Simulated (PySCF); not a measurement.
Computed structure and properties of [Ho(ox)]+

System: [Ho(ox)]+ (singlet in the valence; each metal's 4f electrons, 10 of them, lie in its core potential, out of spins and levels); start: template (C2v). Method: PySCF 2.14.0, RKS PBE0, Ho lcecp-1-SVP with ECP56, O def2-SVP, C def2-SVP; non-relativistic Hamiltonian with scalar-relativistic core potentials where named; density fitting; no spin-orbit coupling.

Input of the relaxation:

```python
mol = gto.M(atom='''
Ho     0.00000     0.00000    -1.10327
O      1.33000    -0.00000     0.93643
O     -1.33000     0.00000     0.93643
C      0.78000    -0.00000     2.08643
C     -0.78000     0.00000     2.08643
O      1.35000    -0.00000     3.18643
O     -1.35000     0.00000     3.18643''',
    basis={'Ho': 'lcecp-1-SVP', 'O': 'def2-SVP', 'C': 'def2-SVP'},
    ecp={'Ho': 'lcecp-1-SVP'},
    charge=1, spin=0)
mf = dft.RKS(mol, xc='PBE0')
mf.grids.atom_grid = (50, 194)  # f atoms: unpruned, at least (60, 302)
mf = mf.density_fit()  # fitting sets: Ho AutoAux, O def2-universal-JKFIT, C def2-universal-JKFIT
mf.conv_tol = 1e-08; mf.max_cycle = 55
mf.kernel(dm0)  # dm0: converged density of the start geometry
# quasi-Newton relaxation in Cartesian coordinates to a largest gradient under 0.00045 Eh/bohr, steps kept in the point group
```

Run from Python with OMP_NUM_THREADS=2; the lines above give its settings. Where DIIS fails, smearing, a level shift and second-order steps follow.
It took 57 s on 2 threads of Arm Neoverse V1, on a shared host, from the converged density of the start.

Course of the relaxation:

| step | energy above end (eV) | largest force component within the symmetry (eV/Å) |
| --- | --- | --- |
| 0 | 3.1496 | 6.771 |
| 1 | 1.5071 | 6.630 |
| 2 | 0.1797 | 2.312 |
| 3 | 0.0515 | 1.312 |
| 4 | 0.0045 | 0.335 |
| 5 | 0.0003 | 0.087 |
| 6 | 0.0000 | 0.034 |
| 7 | 0.0000 | 0.007 |

Relaxed geometry (C2v):

```xyz
7

Ho    0.0000    0.0000   -0.7181
O     1.2485    0.0000    0.8195
O    -1.2485    0.0000    0.8195
C     0.7850    0.0000    2.1145
C    -0.7850    0.0000    2.1145
O     1.4521    0.0000    3.0827
O    -1.4521    0.0000    3.0827
```

| contact | Å |
| --- | --- |
| Ho1–O2 (ox) | 1.981 |

On the finer grid (75, 302):

| Item | Value |
| --- | --- |
| HOMO | -12.16 eV |
| LUMO | -8.18 eV |
| Dipole about the centre of mass | 11.09 D |
| Set of Mulliken populations of Ho1 outside the core potential | s 2.17, p 6.11, d 1.14, f 0.07 |
| D3(BJ) dispersion energy (not in the energies) | -0.150 eV |

```csv
atom,Mulliken (e),Löwdin (e),spin (e)
Ho1,1.52,1.24,0.00
O2,-0.45,-0.20,0.00
O3,-0.45,-0.20,0.00
C4,0.27,0.09,0.00
C5,0.27,0.09,0.00
O6,-0.07,-0.01,0.00
O7,-0.07,-0.01,0.00
```

The 4f levels lie in the core potential and are missing. Their spin isn't counted.

On the grid (50, 194), as all that follows. Harmonic modes: a minimum; lowest 97 cm⁻¹ (negative: unstable), highest 1986 cm⁻¹, zero-point energy 0.717 eV.

Rigid scan of ox along the line from its metal:

```
distance to the donors' midpoint (Å)  energy (eV)
                                1.24        2.045
                                1.34        0.839
                                1.44        0.192
                                1.54        0.000
                                1.64        0.160
                                1.74        0.581
                                1.84        1.186
                                1.99        2.298
```

One start shape was tried, so this needn't be the lowest isomer.

An lcecp potential fixes the number of 4f electrons, so in runs with it no electron can move into or out of that shell.
